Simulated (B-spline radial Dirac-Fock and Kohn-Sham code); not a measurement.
## Photoemission from Fm at 1150 eV, detector at θ = 45°, φ = 0°

System: neutral fermium, configuration 1s2 2s2 2p6 3s2 3p6 3d10 4s2 4p6 4d10 4f14 5s2 5p6 5d10 5f12 6s2 6p6 7s2. Model: Dirac-Hartree-Slater photoionisation with a Latter tail; cross sections with all multipoles, angular parameters from the dipole term and its interference with E2. Program: a B-spline atomic structure program. Thresholds are orbital energies of the model. For linearly polarised light dσ/dΩ = σ/(4π) [1 + β P₂(cos θ) + (δ + γ cos²θ) sin θ cos φ], with θ from the polarisation vector and φ the angle between the beam and the projection of the electron momentum on the plane normal to the polarisation. The dipole factor is 1 + βP₂ and the non-dipole term is the rest of the bracket. Open shells are filled statistically over j.

```
subshell  threshold (eV)  σ (kb)      β      γ       δ  dipole factor  non-dipole term  dσ/dΩ (kb/sr)
   4d3/2          1061.4     194  -0.18   0.02  -0.082          0.956           -0.050           13.9
   4d5/2           993.5     333  -0.15  -0.14   0.124          0.963           +0.038           26.5
   4f5/2           599.6     842   0.55  -0.07   0.007          1.138           -0.019           75.0
   4f7/2           580.6    1090   0.60  -0.07   0.009          1.151           -0.019           98.1
      5s           445.9    15.6   1.14   0.66   0.008          1.284           +0.240           1.89
   5p1/2           367.9    11.2   0.61   0.57   0.033          1.152           +0.226           1.23
   5p3/2           268.7    56.7   0.87   0.35   0.030          1.218           +0.144           6.15
   5d3/2           153.4    59.1   0.62   0.23   0.026          1.155           +0.101           5.91
   5d5/2           138.6    91.2   1.05   0.23   0.014          1.261           +0.089           9.81
   5f5/2           11.57    64.0   0.94  -0.02   0.017          1.234           +0.004           6.30
   5f7/2            9.40    80.1   0.97  -0.03   0.020          1.243           +0.004           7.95
      6s           64.30    3.72   1.27   0.65   0.005          1.318           +0.232          0.459
   6p1/2           40.70    2.33   0.90   0.68  -0.001          1.225           +0.239          0.272
   6p3/2           25.15    8.70   1.01   0.35   0.012          1.254           +0.133          0.961
      7s            5.63   0.284   1.29   0.64   0.004          1.323           +0.230         0.0351
```

Values without a named source are computed, but for edge energies of neutral atoms, which are taken from tables.
